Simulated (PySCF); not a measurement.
Isomers of C2H4BN. All species are isolated molecules in the gas phase. One relaxed conformer stands for each flexible species; it need not be the lowest. Strings in code marks are SMILES.

Delta-SCF ions had no search for a lower state. Excitations are Tamm–Dancoff values on a coarser integration grid. The basis has no diffuse functions, so Rydberg states are missing or too high.

A: `BNC#C`
B: `C=C=NB`
C: `CB=C=N`
D: `[H]/N=C\C=B`

Question: Rank these by HOMO (lowest first), as TPSSh-D3(BJ)/def2-TZVP // CAM-B3LYP-D3(BJ)/def2-TZVP run with PySCF gives it.

Answer: A (-6.59 eV), B (-6.39 eV), D (-6.34 eV), C (-4.79 eV)
